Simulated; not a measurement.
[Fe(1,7-C2B9H11)2]2- (C₄H₂₂B₁₈Fe²⁻), relaxed as a singlet with RKS r2SCAN-D4/def2-SVP, starting from the GFN1-xTB (ALPB water) geometry. Force threshold 0.03 eV/Å.

Single mean-field runs in def2-SVP are fitted with def2-universal-jkfit. A multiply charged anion in the gas phase is held together partly by the finite basis. The restricted singlet is unstable towards broken spin symmetry in Hartree–Fock (as tested in another run); at r2SCAN-D4/def2-SVP this wasn't settled. The highest occupied level of the charge -2 singlet lies above zero (up to 2.06 eV). The electron is either unbound and held by the finite basis, or the level is raised by self-interaction error.

Start:

Cartesian coordinates in Å:
```
B 3.6565 1.9111 0.5256
B 2.9769 0.6261 1.6421
B 3.4719 0.1622 -0.0117
B 2.1428 2.8096 -0.1737
B 1.8875 -0.4738 0.6562
B 2.9859 1.5243 -1.1135
B 0.6147 2.0045 0.5366
B 1.1151 1.5549 -1.1046
B 2.1866 2.2614 1.5346
B -3.6444 -1.9669 -0.3854
B -2.7208 -1.7720 1.1859
B -3.4349 -0.3254 0.4157
B -2.3165 -2.0364 -1.7340
B -1.7297 -0.2310 1.0817
B -3.2112 -0.5135 -1.3790
B -0.6492 -1.8530 -0.9125
B -1.3670 -0.4258 -1.6828
B -2.0615 -2.8256 -0.1425
C 1.9893 0.1430 -0.8903
C 1.2674 0.8123 1.5078
C -2.1073 0.3882 -0.4204
C -1.0676 -1.7069 0.6979
Fe -0.0071 0.0324 -0.0810
H 2.0695 -0.5676 -1.7509
H 0.7887 0.6073 2.4998
H 4.7364 2.4578 0.6984
H 3.4586 0.2372 2.7078
H 4.3782 -0.6073 -0.3355
H 2.2009 4.0076 -0.4914
H 1.9066 -1.6686 1.0073
H 3.5752 1.6564 -2.1989
H -0.3095 2.7628 0.9452
H 0.6808 1.9095 -2.2296
H 2.1390 2.9706 2.5527
H -2.2744 1.4897 -0.5239
H -0.4296 -2.2151 1.4657
H -4.7169 -2.5469 -0.4747
H -3.0066 -2.2583 2.2819
H -4.3301 0.3956 0.8597
H -2.4987 -2.6834 -2.7768
H -1.6185 0.3852 2.1580
H -3.9678 0.1055 -2.1457
H 0.2774 -2.6238 -1.2915
H -1.1339 0.1232 -2.7892
H -1.9027 -4.0371 0.0788
```

```json
{"step": "1", "energy (eV)": "-51053.8159", "largest force component (eV/Å)": "1.728", "SCF passes": "22"}
{"step": "2", "energy (eV)": "-51054.7514", "largest force component (eV/Å)": "0.603", "SCF passes": "23"}
{"step": "3", "energy (eV)": "-51054.9680", "largest force component (eV/Å)": "0.118", "SCF passes": "24"}
{"step": "4", "energy (eV)": "-51054.9761", "largest force component (eV/Å)": "0.040", "SCF passes": "23"}
{"step": "5", "energy (eV)": "-51054.9789", "largest force component (eV/Å)": "0.021", "SCF passes": "24"}
{"step": "6", "energy (eV)": "-51054.9840", "largest force component (eV/Å)": "0.043", "SCF passes": "22"}
{"step": "7", "energy (eV)": "-51054.9895", "largest force component (eV/Å)": "0.050", "SCF passes": "22"}
{"step": "8", "energy (eV)": "-51054.9926", "largest force component (eV/Å)": "0.034", "SCF passes": "21"}
{"step": "9", "energy (eV)": "-51054.9938", "largest force component (eV/Å)": "0.025", "SCF passes": "23"}
```

Force components are those of the run's own axes.

End:

```xyz
45

B     3.444    1.838    0.455
B     2.900    0.526    1.526
B     3.320    0.170   -0.155
B     1.977    2.705   -0.091
B     1.863   -0.579    0.568
B     2.759    1.516   -1.152
B     0.544    1.912    0.656
B     0.968    1.557   -1.049
B     2.083    2.092    1.568
B    -3.440   -1.853   -0.418
B    -2.657   -1.615    1.162
B    -3.308   -0.223    0.286
B    -2.133   -2.008   -1.629
B    -1.713   -0.093    1.088
B    -2.993   -0.468   -1.435
B    -0.555   -1.863   -0.775
B    -1.213   -0.457   -1.667
B    -1.943   -2.720   -0.018
C     1.825    0.094   -0.989
C     1.194    0.632    1.552
C    -1.958    0.502   -0.481
C    -0.977   -1.603    0.843
Fe   -0.002    0.011   -0.026
H     1.856   -0.565   -1.861
H     0.765    0.365    2.524
H     4.519    2.379    0.608
H     3.499    0.097    2.487
H     4.247   -0.529   -0.495
H     1.996    3.893   -0.338
H     1.945   -1.750    0.850
H     3.313    1.761   -2.201
H    -0.364    2.601    1.070
H     0.428    1.964   -2.052
H     2.125    2.765    2.574
H    -2.082    1.577   -0.637
H    -0.388   -2.055    1.647
H    -4.511   -2.416   -0.517
H    -3.072   -2.008    2.228
H    -4.231    0.457    0.672
H    -2.263   -2.693   -2.622
H    -1.678    0.551    2.110
H    -3.716    0.047   -2.259
H     0.361   -2.589   -1.099
H    -0.861   -0.022   -2.740
H    -1.871   -3.903    0.233
```

By distances, no bond broke or formed. The bond that changes most is B1–B4, from 1.89 to 1.79 Å (atoms count from 1).

The force fell under the threshold at step 5, but the optimiser went on and released 0.015 eV more. No frequencies were taken in this run, so the end may be a saddle point.

Run time 50 s (2 threads of AMD EPYC 7R13 on a shared host and a share (18 GiB) of an NVIDIA H100 80GB HBM3), peak host memory 0.95 GiB.
